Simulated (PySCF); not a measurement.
Compound: SiHMe2(N(SiMe3)2), C8H25NSi3.
Geometry (PBE0-D3(BJ)/def2-SVP, Å), atoms numbered from 1 in this order:
```
atom  x, y, z in Å
Si1    0.5084    1.7023    0.7442
H2     0.1810    1.7099    2.2072
C3     2.3580    1.9906    0.5869
H4     2.6445    2.9434    1.0604
H5     2.6861    2.0233   -0.4632
H6     2.9091    1.1803    1.0889
C7    -0.4604    3.1283   -0.0062
H8    -0.1177    3.4007   -1.0140
H9    -0.3458    4.0153    0.6375
H10   -1.5330    2.8847   -0.0566
N11    0.0345    0.1143    0.1497
Si12  -0.4668   -1.0337    1.4040
C13   -0.6718   -2.7887    0.7497
C14    0.8354   -1.1448    2.7593
C15   -2.1176   -0.4862    2.1207
Si16  -0.0109   -0.2830   -1.5684
C17    0.5342    1.1769   -2.6293
C18   -1.7684   -0.6982   -2.1027
C19    1.1567   -1.7003   -1.9812
H20    0.2970   -3.2482    0.5032
H21   -1.3302   -2.8756   -0.1260
H22   -1.1222   -3.3866    1.5590
H23    1.8144   -1.4119    2.3302
H24    0.5577   -1.9320    3.4792
H25    0.9513   -0.2044    3.3174
H26   -2.8851   -0.4677    1.3302
H27   -2.4596   -1.1716    2.9126
H28   -2.0531    0.5247    2.5516
H29   -0.2082    1.9876   -2.6413
H30    0.6414    0.8136   -3.6643
H31    1.5056    1.5984   -2.3302
H32   -2.4290    0.1603   -1.8995
H33   -1.8069   -0.9056   -3.1844
H34   -2.1856   -1.5708   -1.5794
H35    1.2058   -1.8370   -3.0737
H36    0.8427   -2.6558   -1.5395
H37    2.1736   -1.4763   -1.6216
```

Computed at PBE0/pcSseg-1 (PySCF, non-relativistic), with Q(14N) = 0.02044 b: N11, 14N (I = 1): χzz = -2.786 MHz, η = 0.024.

(1) Where would the pure quadrupole (NQR) lines of 14N at N11 fall for the rigid, isolated species?

Results:

(1) From ν± = (3/4)|χ|(1 ± η/3) and ν0 = |χ|η/2: ν+ 2.106 MHz, ν− 2.072 MHz, ν0 0.033 MHz (nitrogen bonded to 3 Si).

In a crystal, neighbours and librations shift these lines. The small basis limits the accuracy of the gradients.

One conformer stands for the species.

Cost: the PBE0/pcSseg-1 NMR shielding run behind this (37 atoms in its input) took 85 s on 2 threads of Intel Xeon 6975P-C, with a peak memory of 2.8 GiB. The host was shared with other jobs, which can slow a run.
